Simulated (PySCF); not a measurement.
Isomers of C9H7NSi.

All values: CAM-B3LYP/def2-SVPD (PySCF) at PBE0-D3(BJ)/def2-SVP geometries, gas phase, one conformer each. Core orbitals are frozen in the response; Δα² is half the sum of the squared differences of the principal polarisabilities.

(1) Rank by mean static polarisability, highest first.
A. `N#Cc1cccc2c1C=C[SiH2]2`
B. `N#C[Si@H]1C=Cc2ccccc21`
C. `c1cc2C=C[SiH2]c2cc1C#N`
D. `c1(C#N)cccc2C=C[SiH2]c21`
E. `N#CC1=Cc2ccccc2[SiH2]1`

(2) Rank by polarisability anisotropy Δα, lowest first.
A. `N#CC1=CC2=C(C=C[SiH2]2)C=C1`
B. `N#CC1=C2[SiH2]C=CC2=CC=C1`
C. `N#CC1=C2C=C[SiH2]C2=CC=C1`
D. `N#CC1=Cc2ccccc2[SiH2]1`
E. `N#C[Si@H]1C=CC2=CC=CC=C21`
F. `N#Cc1ccc2c(c1)C=C[SiH2]2`

(3) Rank by dipole moment, highest first.
A. `N#Cc1ccc2c(c1)[SiH2]C=C2`
B. `c1c2c(C=C[SiH2]2)c(C#N)cc1`
C. `N#CC1=Cc2ccccc2[SiH2]1`
D. `N#Cc1ccc2c(c1)C=C[SiH2]2`
E. `N#Cc1cccc2c1[SiH2]C=C2`

Results:

(1) E (20.51 Å³), C (20.27 Å³), A (19.81 Å³), D (19.57 Å³), B (19.09 Å³).

(2) E (10.65 Å³), B (12.26 Å³), C (13.04 Å³), A (15.56 Å³), F (16.10 Å³), D (16.86 Å³).

(3) C (5.68 D), A (5.15 D), E (4.93 D), D (4.61 D), B (4.27 D).

All values together:

```json
{"SMILES": "N#CC1=Cc2ccccc2[SiH2]1", "μ (D)": "5.68", "HOMO (eV)": "-8.26", "LUMO (eV)": "-1.39", "α (Å³)": "20.51", "Δα (Å³)": "16.86"}
{"SMILES": "N#Cc1ccc2c(c1)C=C[SiH2]2", "μ (D)": "4.61", "HOMO (eV)": "-8.37", "LUMO (eV)": "-1.15", "α (Å³)": "20.11", "Δα (Å³)": "16.10"}
{"SMILES": "N#Cc1cccc2c1[SiH2]C=C2", "μ (D)": "4.93", "HOMO (eV)": "-8.33", "LUMO (eV)": "-0.87", "α (Å³)": "19.57", "Δα (Å³)": "12.26"}
{"SMILES": "N#Cc1ccc2c(c1)[SiH2]C=C2", "μ (D)": "5.15", "HOMO (eV)": "-8.29", "LUMO (eV)": "-1.23", "α (Å³)": "20.27", "Δα (Å³)": "15.56"}
{"SMILES": "N#Cc1cccc2c1C=C[SiH2]2", "μ (D)": "4.27", "HOMO (eV)": "-8.33", "LUMO (eV)": "-0.99", "α (Å³)": "19.81", "Δα (Å³)": "13.04"}
{"SMILES": "N#C[Si@H]1C=Cc2ccccc21", "μ (D)": "4.48", "HOMO (eV)": "-8.23", "LUMO (eV)": "-0.91", "α (Å³)": "19.09", "Δα (Å³)": "10.65"}
```

Time and hardware: 6 timed runs behind this (TDDFT CAM-B3LYP/def2-SVPD; inputs of 18 atoms) took 86 s to 3.2 min of wall time each (median 2.1 min), on one thread of Arm Neoverse N1 or Arm Neoverse V2. The hosts were shared with other jobs.
